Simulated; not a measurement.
def2 core potentials replace the inner electrons of I.

Cartesian coordinates (Å):
```xyz
14

Al     0.1859    -0.2984    -0.1681
Al    -1.0726     1.7264     0.9781
Al     1.0151     2.1554    -0.8175
Al    -0.6768    -2.7246     0.5106
Al     1.7901    -1.7054     1.4251
Al    -1.4335     1.1426    -1.7267
Al     1.5268     1.0502     1.7064
Al    -0.6073    -0.6457     2.3581
Al     1.4392    -2.3155    -1.3051
Al    -1.1897    -1.6132    -2.0315
Al     0.9595     0.0932    -2.6862
Al     2.8000     0.0366    -0.5504
Al    -2.4374    -0.5879     0.2353
I     -2.2994     3.6863     2.0718
```
Charge -1, spin multiplicity 2.

Task: Estimate the charge on the central atom (Mulliken), highest occupied spin orbital and total energy that PBE0-D3(BJ)/def2-SVPD // B3LYP-D3(BJ)/def2-SVP returns for this input.

Result: 
| Property | Value |
|---|---|
| charge on the central atom (Mulliken) | -17.91 e |
| highest occupied spin orbital | -2.59 eV |
| total energy | -3447.3346 Ha |
